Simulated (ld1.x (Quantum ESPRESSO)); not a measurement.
## Building the ultrasoft potential for W (Z = 74) (PBE, scalar-relativistic).

tungsten, ultrasoft, made with ld1.x (Quantum ESPRESSO) 7.5 (PBE, scalar-relativistic). Core [Xe] 4f14, reference 5d4 6s1 6p0 (charge +1). Waves: 6s (bound): rcut 2.15, rcutus 2.80 bohr; 6s channel at 2.5 Ry: rcut 2.15, rcutus 2.80 bohr; 6p (bound, empty): rcut 3.05, rcutus 3.60 bohr; 6p channel at 4.1 Ry: rcut 3.05, rcutus 3.60 bohr; 5d (bound): rcut 0.55, rcutus 0.65 bohr; 5d channel at -0.45 Ry: rcut 0.55, rcutus 0.65 bohr. Local part: all-electron potential smoothed inside 1.30 bohr (lloc = -1). Core correction: a·sin(br)/r model core inside 0.55 bohr. Augmentation charge: built from norm-conserving waves at rcut, not smoothed further.

All-electron outer shells of the reference configuration (PBE, scalar-relativistic, ld1.x):

```csv
shell,level (eV),outermost node (bohr),outermost maximum (bohr)
4f,-40.69,–,0.43
6s,-12.18,1.28,2.58
5d,-11.73,0.63,1.49
6p,-6.81,1.52,3.35
```

Question: Does the generator finish with these settings?

Answer: No. ld1.x (Quantum ESPRESSO) 7.5 stopped with "chargeps: negative rho": the pseudo-density turned negative during the self-consistent test, most likely because a state had been found with a wrong node count and its wave set to zero before. The 5d radius of 0.55 bohr lies inside the outermost node of the all-electron wave at 0.63 bohr. Before that it printed "Warning: n=3, l=2 expected 0 nodes, found 1".

Run time: the calculation behind this lasted 0.45 s of wall time on one thread (processor not recorded).
